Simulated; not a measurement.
Species: Rg. Configuration: [Rn] 5f14 6d10 7s1 (a chosen configuration; the ground configuration is not known). Method: scalar-relativistic Kohn-Sham, r2SCAN, spin-polarised, spherical densities, finite nucleus; open shells are filled with parallel spins first (spin-orbit coupling, left out, can overturn this in heavy ions); meta-GGA in the generalised Kohn-Sham scheme; Fermi nuclear charge, rms radius 6.05 fm (estimated from 0.836 A^(1/3) + 0.57 fm); computed with a radial shooting solver on a logarithmic mesh with Libxc functionals. Some entries of the table are withheld. Estimate them.

orbital  occ.  eigenvalue (eV)  <1/r> (bohr^-1)
1s up       1        -187667.2            182.8
1s down     1        -187667.2            182.8
2s up       1        -38070.46            43.18
2s down     1        -38070.45            43.18
2p up       3        -28789.67            30.99
2p down     3        -28789.67            30.99
3s up       1        -10190.17            15.42
3s down     1        -10190.16            15.42
3p up       3        -7705.579            12.13
3p down     3        -7705.570            12.13
3d up       5        -6162.848            10.92
3d down     5        -6162.841            10.92
4s up       1        -2898.141            6.737
4s down     1        -2898.124            6.737
4p up       3        -2092.534            5.512
4p down     3        -2092.513            5.512
4d up       5        -1502.852            4.929
4d down     5        -1502.831            4.929
4f up       7        -951.9319            4.565
4f down     7        -951.9140            4.565
5s up       1        -739.6618            3.167
5s down     1        -739.6491            3.167
5p up       3        -474.5520            2.604
5p down     3        -474.5336            2.604
5d up       5        -260.6294            2.225
5d down     5        -260.5930            2.225
6s down     1        -127.4704            1.432
6s up       1        -127.4704            1.432
5f up       7         -63.9883            1.780
5f down     7         -63.9501            1.780
6p up       3              (1)            1.091
6p down     3              (2)            1.093
7s up       1          -9.0546           0.5007
7s down     0          -7.8209           0.4985
6d up       5          -6.7722           0.7023
6d down     5          -6.2501           0.7125

Answer. 
(1) 6p up eigenvalue (eV): -57.3920
(2) 6p down eigenvalue (eV): -57.3763

Timing: the calculation behind this took 0.43 s of wall time on one thread (processor not recorded).
